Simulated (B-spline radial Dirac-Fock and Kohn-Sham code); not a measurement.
# Cf³⁺: scattering cross sections and density moments

System: the Cf³⁺ ion, configuration [Rn] 5f7 7s2 (not the ground configuration).

Calculated with a radial B-spline solver, using Dirac-Fock orbitals of the configuration average with a finite nucleus.

* Sum of ⟨r⟩: 50.56 bohr
* Sum of ⟨r²⟩: 61.50 bohr²
* Sum of ⟨1/r⟩: 883.24 per bohr
* Langevin diamagnetic susceptibility: -48.7 × 10⁻⁶ cm³/mol
* Lamb shielding (α²/3)Σ⟨1/r⟩: 15680 ppm

Coherent scattering is the Thomson cross section weighted by f₀², without anomalous dispersion; incoherent scattering is Klein-Nishina weighted by S. The Lamb formula is the non-relativistic shielding expression. Electron correlation is left out.

```csv
hν (keV),coherent (b),incoherent (b),incoherent per electron (b)
2,5409,3.126,0.0329
5,3983,8.974,0.0945
10,2480,16.32,0.172
20,1236,25.64,0.270
50,356.8,35.89,0.378
100,117.9,38.25,0.403
500,6.712,26.59,0.280
1000,1.790,19.79,0.208
```

Incoherent scattering overtakes coherent scattering between 100 and 500 keV.
